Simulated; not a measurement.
The numbers below are computed, except where a source is named.
Hs+, 107 electrons, occupied as [Rn] 5f14 6d5 7s2. Level of theory: Dirac Kohn-Sham, LDA (Slater exchange, Perdew-Wang correlation), spin-unpolarised, spherical densities, point nucleus; open shells are shared between the two j in proportion to 2j + 1 (a radial shooting solver on a logarithmic mesh with Libxc functionals).

Normalised radial functions P(r) = r R(r) (large component), r in bohr:

r            6p1/2    5f5/2
0.0005463   0.0227   0.0000
0.0006463   0.0255   0.0000
0.0007584   0.0285   0.0000
0.00089     0.0320   0.0000
0.001044    0.0359   0.0000
0.001236    0.0407   0.0000
0.00145     0.0459   0.0000
0.001701    0.0519   0.0000
0.001997    0.0588   0.0000
0.002362    0.0671   0.0000
0.002772    0.0764   0.0000
0.003253    0.0870   0.0000
0.003817    0.0991   0.0000
0.004515    0.1135   0.0000
0.005299    0.1290   0.0001
0.006218    0.1461   0.0001
0.007297    0.1645   0.0002
0.008632    0.1846   0.0003
0.01013     0.2035   0.0006
0.01189     0.2206   0.0010
0.01395     0.2337   0.0017
0.0165      0.2398   0.0029
0.01937     0.2344   0.0050
0.02273     0.2139   0.0083
0.02667     0.1743   0.0139
0.03155     0.1092   0.0233
0.03702     0.0249   0.0376
0.04344    -0.0757   0.0595
0.05098    -0.1809   0.0920
0.06031    -0.2750   0.1414
0.07077    -0.3230   0.2063
0.08305    -0.3049   0.2903
0.09746    -0.2055   0.3914
0.1153     -0.0209   0.5075
0.1353      0.1923   0.6109
0.1588      0.3743   0.6825
0.1863      0.4469   0.6920
0.2204      0.3450   0.6034
0.2587      0.0820   0.4071
0.3035     -0.2613   0.1062
0.3562     -0.5467  -0.2659
0.4214     -0.6320  -0.6686
0.4945     -0.4377  -0.9898
0.5803     -0.0198  -1.1896
0.6809      0.4814  -1.2416
0.8055      0.9171  -1.1510
0.9453      1.1277  -0.9692
1.109       1.1146  -0.7460
1.302       0.9325  -0.5264
1.54        0.6600  -0.3321
1.807       0.4106  -0.1949
2.121       0.2209  -0.1037
2.489       0.1017  -0.0494
2.944       0.0374  -0.0198
3.455       0.0118  -0.0071
4.054       0.0030  -0.0022
4.758       0.0006  -0.0005
5.628       0.0001  -0.0001
6.604       0.0000  0.0000
7.75        0.0000  0.0000
9.095       0.0000  0.0000
10.76       0.0000  0.0000
12.63       0.0000  0.0000

6p1/2: eigenvalue -81.700 eV, 4 radial nodes at r = 0.0386, 0.117, 0.269, 0.584 bohr, <r> = 1.11 bohr, 90 % of the charge inside 1.58 bohr. 5f5/2: eigenvalue -54.799 eV, 1 radial node at r = 0.318 bohr, <r> = 0.793 bohr, 90 % of the charge inside 1.21 bohr.

Timing: the run behind this took 0.18 s on one thread (processor not recorded).
